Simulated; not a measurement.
Values are calculated unless marked as measured or tabulated.
All-electron atom: Og27+ in [Hg] 5f(5/2: 6, 7/2: 5) (not the ground configuration).

Code: a radial shooting solver on a logarithmic mesh with Libxc functionals. Model: Dirac Kohn-Sham, PBE, spin-unpolarised, spherical densities, finite nucleus; Fermi nuclear charge, rms radius 6.14 fm (estimated from 0.836 A^(1/3) + 0.57 fm).

Energy parts (Ry):
part                        energy
total                 -109119.4677
kinetic                167019.3819
electron-nucleus      -308080.5971
Hartree                 33457.9315
exchange-correlation    -1516.1840

Orbitals (lengths in bohr, moments of r in powers of bohr; <r^-3> diverges for s and p1/2):
[
 {"orbital": "1s1/2", "occ.": "2", "eigenvalue (Ry)": "-16333.35", "<1/r>": "214.9", "<r^-3>": "-", "<r>": "0.008827"},
 {"orbital": "2s1/2", "occ.": "2", "eigenvalue (Ry)": "-3449.968", "<1/r>": "58.90", "<r^-3>": "-", "<r>": "0.03612"},
 {"orbital": "2p1/2", "occ.": "2", "eigenvalue (Ry)": "-3385.219", "<1/r>": "60.82", "<r^-3>": "-", "<r>": "0.02737"},
 {"orbital": "2p3/2", "occ.": "4", "eigenvalue (Ry)": "-2299.101", "<1/r>": "30.64", "<r^-3>": "91160", "<r>": "0.04195"},
 {"orbital": "3s1/2", "occ.": "2", "eigenvalue (Ry)": "-972.0015", "<1/r>": "20.23", "<r^-3>": "-", "<r>": "0.09675"},
 {"orbital": "3p1/2", "occ.": "2", "eigenvalue (Ry)": "-935.8379", "<1/r>": "20.58", "<r^-3>": "-", "<r>": "0.08864"},
 {"orbital": "3p3/2", "occ.": "4", "eigenvalue (Ry)": "-670.5856", "<1/r>": "12.59", "<r^-3>": "25480", "<r>": "0.1146"},
 {"orbital": "3d3/2", "occ.": "4", "eigenvalue (Ry)": "-609.5107", "<1/r>": "12.48", "<r^-3>": "4635", "<r>": "0.09735"},
 {"orbital": "3d5/2", "occ.": "6", "eigenvalue (Ry)": "-567.5853", "<1/r>": "11.45", "<r^-3>": "2927", "<r>": "0.1041"},
 {"orbital": "4s1/2", "occ.": "2", "eigenvalue (Ry)": "-319.4782", "<1/r>": "8.522", "<r^-3>": "-", "<r>": "0.2076"},
 {"orbital": "4p1/2", "occ.": "2", "eigenvalue (Ry)": "-300.7147", "<1/r>": "8.536", "<r^-3>": "-", "<r>": "0.2022"},
 {"orbital": "4p3/2", "occ.": "4", "eigenvalue (Ry)": "-223.5202", "<1/r>": "5.837", "<r^-3>": "7700", "<r>": "0.2486"},
 {"orbital": "4d3/2", "occ.": "4", "eigenvalue (Ry)": "-193.4293", "<1/r>": "5.671", "<r^-3>": "1386", "<r>": "0.2393"},
 {"orbital": "4d5/2", "occ.": "6", "eigenvalue (Ry)": "-181.7467", "<1/r>": "5.299", "<r^-3>": "840.5", "<r>": "0.2510"},
 {"orbital": "4f5/2", "occ.": "6", "eigenvalue (Ry)": "-142.5006", "<1/r>": "5.095", "<r^-3>": "233.0", "<r>": "0.2296"},
 {"orbital": "4f7/2", "occ.": "8", "eigenvalue (Ry)": "-138.9914", "<1/r>": "4.958", "<r^-3>": "208.6", "<r>": "0.2350"},
 {"orbital": "5s1/2", "occ.": "2", "eigenvalue (Ry)": "-121.2970", "<1/r>": "3.975", "<r^-3>": "-", "<r>": "0.4044"},
 {"orbital": "5p1/2", "occ.": "2", "eigenvalue (Ry)": "-112.4579", "<1/r>": "3.907", "<r^-3>": "-", "<r>": "0.4073"},
 {"orbital": "5p3/2", "occ.": "4", "eigenvalue (Ry)": "-88.83632", "<1/r>": "2.880", "<r^-3>": "2384", "<r>": "0.4902"},
 {"orbital": "5d3/2", "occ.": "4", "eigenvalue (Ry)": "-75.55970", "<1/r>": "2.706", "<r^-3>": "403.2", "<r>": "0.5068"},
 {"orbital": "5d5/2", "occ.": "6", "eigenvalue (Ry)": "-72.22981", "<1/r>": "2.560", "<r^-3>": "242.0", "<r>": "0.5281"},
 {"orbital": "6s1/2", "occ.": "2", "eigenvalue (Ry)": "-58.06503", "<1/r>": "2.011", "<r^-3>": "-", "<r>": "0.7404"},
 {"orbital": "5f5/2", "occ.": "6", "eigenvalue (Ry)": "-56.00536", "<1/r>": "2.299", "<r^-3>": "57.81", "<r>": "0.5606"},
 {"orbital": "5f7/2", "occ.": "5", "eigenvalue (Ry)": "-55.15169", "<1/r>": "2.250", "<r^-3>": "51.51", "<r>": "0.5706"}
]

The highest occupied level is 5f7/2 at -750.38 eV. The electron density at the nucleus is 6.103e+07 e/bohr^3.

The calculation behind this took 0.22 s of wall time on one thread (processor not recorded).
